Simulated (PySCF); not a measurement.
## A survey of ³¹P NMR shifts

Level of theory: GIAO PBE0/pcSseg-1 shieldings, geometry: GFN2-xTB, in PySCF (in vacuum, a single conformation, non-relativistic Hamiltonian, fast rotation and ring inversion assumed for equivalent nuclei).

Shieldings were converted by a linear fit to measured shifts: ³¹P: δ = 270.09 − 0.828σ (rms 18.1 ppm, 64 shifts vs H3PO4, solution or neat liquid). A few per cent of atoms miss by over 2 rms, more outside the fitted compound classes.

Q: Give the ³¹P shifts of `C=CC/P=C\C`, `C=C/P=P\C(F)(F)F`, `COC(=O)c1ccc(C)cp1`, `N#Cc1ccccp1`, `CCP(C)(C)=S`, `CCCCC#P`.

A: 
```
                                           compound                                     environment  δ (ppm)
                                         C=CC/P=C\C                        phosphorus bonded to 2 C    247.1
[CH2:1]=[CH:2]/[P:3]=[P:4]\[C:5]([F:6])([F:7])[F:8]                   P3: phosphorus bonded to C, P    530.9
[CH2:1]=[CH:2]/[P:3]=[P:4]\[C:5]([F:6])([F:7])[F:8]                   P4: phosphorus bonded to C, P    476.7
                                 COC(=O)c1ccc(C)cp1  phosphorus bonded to 2 C, in a 6-membered ring    224.4
                                        N#Cc1ccccp1  phosphorus bonded to 2 C, in a 6-membered ring    228.4
                                        CCP(C)(C)=S                     phosphorus bonded to 3 C, S     23.5
                                            CCCCC#P                          phosphorus bonded to C     -7.5
```

Q: Order these by ³¹P shift, lowest first.
A. CS[Si@H](P)C1CC1
B. N#Cc1cccpc1
C. CC(C)CC#P
D. CP(n1cccc1)C(F)(F)F
E. [SiH3]P1CCSCC1
F. C=C(C)/P=C/C

A: A (-232.7 ppm, phosphorus bonded to Si, 2 H), E (-106.3 ppm, phosphorus bonded to 2 C, Si, in a 6-membered ring), C (-7.8 ppm, phosphorus bonded to C), D (17.5 ppm, phosphorus bonded to 2 C, N), B (202.3 ppm, phosphorus bonded to 2 C, in a 6-membered ring), F (233.3 ppm, phosphorus bonded to 2 C).

Time and hardware: 12 timed runs behind this (PBE0/pcSseg-1 NMR shielding; inputs of 11 to 20 atoms) took 15 s to 3.1 min of wall time each (median 40 s), on one thread of Arm Neoverse V1 or Arm Neoverse V2 (where recorded). Some hosts were shared, so the times are rough.
